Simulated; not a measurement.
All-electron atom: Pu II in [Rn] 5f6 7s1.

Method: scalar-relativistic Kohn-Sham, r2SCAN, spin-polarised, spherical densities, finite nucleus; open shells are filled with parallel spins first (spin-orbit coupling, left out, can overturn this in heavy ions); meta-GGA in the generalised Kohn-Sham scheme; Fermi nuclear charge, rms radius 5.8948 fm; computed with a radial shooting solver on a logarithmic mesh with Libxc functionals.

Energy parts (hartree):
part                       energy
total                 -29552.6407
kinetic                35025.1500
electron-nucleus      -75041.5929
Hartree                10954.8989
exchange-correlation    -491.0966

Orbitals (lengths in bohr, moments of r in powers of bohr; <r^-3> diverges for s and p1/2; r(90%) holds 90 % of the orbital's charge):
| orbital | occ. | eigenvalue (hartree) | <r> | <r^-3> | r(90%) |
|---|---|---|---|---|---|
| 1s up | 1 | -4495.021 | 0.01322 | - | 0.0245 |
| 1s down | 1 | -4495.021 | 0.01322 | - | 0.0245 |
| 2s up | 1 | -848.9400 | 0.05548 | - | 0.0868 |
| 2s down | 1 | -848.9403 | 0.05548 | - | 0.0868 |
| 2p up | 3 | -700.3033 | 0.05199 | 52100 | 0.0851 |
| 2p down | 3 | -700.3034 | 0.05199 | 52100 | 0.0851 |
| 3s up | 1 | -216.5177 | 0.1431 | - | 0.210 |
| 3s down | 1 | -216.4875 | 0.1431 | - | 0.210 |
| 3p up | 3 | -175.3260 | 0.1478 | 12770 | 0.221 |
| 3p down | 3 | -175.2944 | 0.1478 | 12770 | 0.221 |
| 3d up | 5 | -140.5704 | 0.1347 | 1387 | 0.208 |
| 3d down | 5 | -140.5466 | 0.1347 | 1387 | 0.208 |
| 4s up | 1 | -56.28755 | 0.3092 | - | 0.442 |
| 4s down | 1 | -56.27280 | 0.3093 | - | 0.442 |
| 4p up | 3 | -42.79324 | 0.3336 | 3397 | 0.481 |
| 4p down | 3 | -42.78350 | 0.3337 | 3394 | 0.481 |
| 4d up | 5 | -29.52078 | 0.3460 | 338.3 | 0.511 |
| 4d down | 5 | -29.50886 | 0.3460 | 338.0 | 0.511 |
| 4f up | 7 | -15.63145 | 0.3406 | 76.12 | 0.526 |
| 4f down | 7 | -15.60617 | 0.3405 | 76.09 | 0.526 |
| 5s up | 1 | -12.78385 | 0.6426 | - | 0.906 |
| 5s down | 1 | -12.69629 | 0.6403 | - | 0.902 |
| 5p up | 3 | -8.60203 | 0.7236 | 806.3 | 1.03 |
| 5p down | 3 | -8.47716 | 0.7203 | 818.8 | 1.02 |
| 5d up | 5 | -4.24148 | 0.8460 | 66.23 | 1.23 |
| 5d down | 5 | -4.08198 | 0.8422 | 67.47 | 1.23 |
| 5f up | 6 | -0.33857 | 1.381 | 6.594 | 2.26 |
| 5f down | 0 | -0.17641 | 1.471 | 6.275 | 2.46 |
| 6s up | 1 | -2.11224 | 1.418 | - | 2.02 |
| 6s down | 1 | -1.96892 | 1.442 | - | 2.06 |
| 6p up | 3 | -1.10919 | 1.762 | 127.7 | 2.55 |
| 6p down | 3 | -1.00601 | 1.794 | 118.8 | 2.60 |
| 7s up | 1 | -0.34611 | 3.750 | - | 5.39 |

The highest occupied level is 5f up at -9.213 eV. The density falls to 0.001 e/bohr^3 at r = 4.56 bohr. The electron density at the nucleus is 8.022e+06 e/bohr^3 (large components only). The spin density at the nucleus is 194.0 e/bohr^3 (1s 1.0, 2s -0.7, 3s -22.3, 4s 28.9, 5s -98.4, 6s 88.0, 7s 197.5).

Run time: the run behind this took 0.34 s of wall time on one thread (processor not recorded).
